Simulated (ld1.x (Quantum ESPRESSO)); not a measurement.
Building the ultrasoft potential for Yb (PBEsol, scalar-relativistic).

- Element: Yb
- Generator: ld1.x (Quantum ESPRESSO) 7.5
- Type: ultrasoft
- Functional: PBEsol
- Relativity: scalar-relativistic
- Frozen core: [Xe]
- Valence charge: 16
- Reference configuration: 4f13 5d0 6s0 6p0 (charge +3)
- Partial waves: 6s (bound, empty): rcut 1.84, rcutus 1.96 bohr; 6s channel at 0.25 Ry: rcut 1.84, rcutus 1.96 bohr; 6p (bound, empty): rcut 1.90, rcutus 2.65 bohr; 6p channel at -0.8 Ry: rcut 1.90, rcutus 2.65 bohr; 5d (bound, empty): rcut 1.70, rcutus 1.90 bohr; 5d channel at 1.3 Ry: rcut 1.70, rcutus 1.90 bohr; 4f (bound): rcut 1.00, rcutus 1.25 bohr; 4f channel at 0.7 Ry: rcut 1.00, rcutus 1.25 bohr
- Local potential: all-electron potential smoothed inside 1.85 bohr (lloc = -1)
- Core correction: Bessel-smoothed model core inside 0.85 bohr
- Augmentation charge: PSQ, radius 1.00 bohr

Results:

```json
{"Ghost test": "ghost states, extra bound levels that the all-electron valence spectrum of the same l lacks: s at -89.8 eV, p at -55.2 eV (d not tested); a true bound ghost makes a file unfit for plane-wave use (spherical-Bessel basis up to 400 Ry, 20 bohr box)", "Configuration tests": "test run stopped at test 1 of 7 (negative rho)", "Lowest eigenvalue of the overlap operator": "-0.02 (d channel); it is negative, so in a basis up to 400 Ry S is not positive definite and the file is unfit for use", "Density cutoff estimated by the generator": "619 Ry"}
```

Note: ghost states, extra bound levels that the all-electron valence spectrum of the same l lacks: s at -89.8 eV, p at -55.2 eV (d not tested). A true bound ghost makes a file unfit for plane-wave use. Its overlap operator is not positive definite in a basis up to 400 Ry (lowest eigenvalue d -0.02), so the file is unfit for use: the generalised eigenproblem breaks down once the basis is large enough, and its test numbers describe a broken file.

Generation and tests took about 1.2 s on one core of a shared server CPU.
